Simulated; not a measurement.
Reaction 2 R1 → P1, each structure at its B3LYP-D3(BJ)/def2-TZVP stationary point, reached from a drawn start (curvature not checked).
R1, Cl2Ni (SMILES [Cl][Ni][Cl]) (charge 0, multiplicity 3):
```xyz
3

Ni     0.000     0.000    -0.001
Cl     2.075    -0.004     0.009
Cl    -2.075     0.004    -0.008
```
P1, Cl4Ni2 (SMILES [Cl][Ni]1<-[Cl][Ni]([Cl])<-[Cl]1) (charge 0, multiplicity 5):
```xyz
6

Ni     1.5821     0.0023    -0.2751
Ni    -1.5831    -0.0056    -0.2688
Cl    -0.0049     1.6410    -0.3383
Cl     0.0037    -1.6450    -0.3179
Cl     3.4937     0.0141     0.5934
Cl    -3.4915    -0.0066     0.6067
```

P less R. No zero-point or thermal terms; open shells are unrestricted; no spin–orbit coupling. One arrangement of each flexible species, with no search for the lowest. The spin states of the d-block species are the ones drawn and need not be the lowest.

Cores are frozen in the correlated methods.

Run with an electronic-structure code. All values are computed, each at the level named.

Q: One of these levels gives -30.91 kcal/mol for the reaction energy. Which one is it?
A) PBE0/def2-TZVPP
B) CCSD(T)/def2-SVP
C) HF/def2-TZVPP

A: A, PBE0/def2-TZVPP. The others give -28.03 (HF/def2-TZVPP), -44.46 (CCSD(T)/def2-SVP)
